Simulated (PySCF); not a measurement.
All values below come from ωB97X-D3(BJ)/def2-TZVP // PBE0-D3(BJ)/def2-SVP (PySCF). Isolated molecules, 0 K electronic values unless said otherwise. One relaxed conformer stands for a flexible species; it need not be the lowest. Excitations are Tamm–Dancoff values on a coarser integration grid. The basis has no diffuse functions, so Rydberg states are missing or too high.

Reference species (SMILES): `c1cc(-c2cccs2)oc1` (O–C–C–S torsion 180°) (neutral, multiplicity 1).

```json
{
 "S1 oscillator strength": "0.611",
 "S1–T1 gap (TDA)": "1.75 eV",
 "brightest of the four lowest singlets (TDA)": "4.66 eV"
}
```

Changed species: `c1ccc(s1)[C]1[SnH2][CH]=CC=1` (Sn–C–C–S torsion 0°) (E = [SnH2]; the reference has E = O).

Give the shifts of the S1 oscillator strength, S1–T1 gap (TDA) and brightest of the four lowest singlets (TDA).

the S1 oscillator strength drops by 0.149, to 0.462; the S1–T1 gap (TDA) falls by 0.05 eV, to 1.70 eV; the brightest of the four lowest singlets (TDA) drops by 0.73 eV, to 3.93 eV.
